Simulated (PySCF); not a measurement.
# AtS₂⁺: from structure and modes to constants

Computed with PySCF, PBE0, basis At def2-TZVP with ECP60, S def2-TZVP (scalar-relativistic core potentials, no spin–orbit coupling, density fitting).

The singlet minimum has C2v symmetry. Masses (u): At 209.98713, S 31.97207.

```xyz
3
charge 1 multiplicity 1, angstrom
At    0.0000    0.0000   -0.2994
S     1.9060    0.0000    0.9831
S    -1.9060    0.0000    0.9831
```

Harmonic wavenumbers (cm⁻¹): 142.9 (a1, ×1), 436.9 (a1, ×1), 437.5 (b2, ×1).

Find the principal moments of inertia and the rotational constants. What kind of rotor is it?

About the centre of mass I = 80.623, 232.3, 312.92 u Å². With B = 16.8576/I this gives 0.2091, 0.07257, 0.05387 cm⁻¹. The molecule is an asymmetric top with κ = -0.76.

What is the harmonic zero-point energy?

Half the sum of all 3 wavenumbers, 1017/2 = 509 cm⁻¹, which is 6.1 kJ/mol (1 cm⁻¹ = 0.0119627 kJ/mol).

Find the vibrational entropy and heat capacity at 298.15 K.

With u = 1.43878 ω/T, each mode gives S = R[u/(eᵘ−1) − ln(1−e⁻ᵘ)] and C = R u² eᵘ/(eᵘ−1)².
```tsv
ω (cm⁻¹)	u	S (J/(mol K))	C (J/(mol K))
142.9	0.690	11.57	7.99
436.9	2.108	3.50	5.81
437.5	2.111	3.49	5.81
```
The sums over all modes are S = 18.6 and C = 19.6 J/(mol K); the softest mode gives 62 % of the entropy.

Give the standard entropy (298.15 K, 1 bar) by its translational, rotational, vibrational and spin parts, and Cp.

Sackur–Tetrode with M = 273.93 u gives 178.9; rotation with symmetry number 2 gives 107.5; vibration 18.6; spin R ln 1 = 0.0. The total is 305.0 J/(mol K), and Cp = 4 R + 19.6 = 52.9 J/(mol K).

Other isomers or separated fragments may lie lower. Spin–orbit coupling, left out here, can matter for elements this heavy.

Timing: the PySCF run behind this (3 atoms in its input) took 18 s of wall time on 4 threads (processor not recorded).
